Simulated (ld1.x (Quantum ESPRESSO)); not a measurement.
## Building the TM potential for Ce (revPBE, scalar-relativistic).

| Property | Result |
| --- | --- |
| Element | Ce |
| Generator | ld1.x (Quantum ESPRESSO) 7.5 |
| Type | norm-conserving Troullier–Martins (Kleinman–Bylander form) |
| Functional | revPBE |
| Relativity | scalar-relativistic |
| Frozen core | [Kr] 4d10 5s2 |
| Valence charge | 10 |
| Reference configuration | 4f1 5p6 5d1 6s2 6p0 |
| Partial waves | 6s (bound): rc 3.50 bohr; 5p (bound): rc 2.95 bohr; 4f (bound): rc 0.90 bohr; 5d (bound): rc 2.95 bohr |
| Local potential | the d channel |
| Core correction | a·sin(br)/r model core inside 0.95 bohr |

All-electron outer shells of the reference configuration (revPBE, scalar-relativistic, ld1.x):

```csv
shell,level (eV),outermost node (bohr),outermost maximum (bohr)
4d,-110.49,0.31,0.66
5s,-40.58,0.75,1.37
5p,-23.22,0.81,1.55
4f,-5.35,–,0.71
6s,-3.70,1.82,3.77
5d,-3.02,0.92,2.15
6p,-1.33,2.16,4.90
```

Is a potential produced?

No. ld1.x (Quantum ESPRESSO) 7.5 stopped with "run_pseudo: Errors in PS-KS equation": the pseudo-atom solver did not find the valence states with the expected number of nodes, which is the usual sign of a ghost state.

Run time: the run behind this lasted 0.58 s of wall time on one thread (processor not recorded).
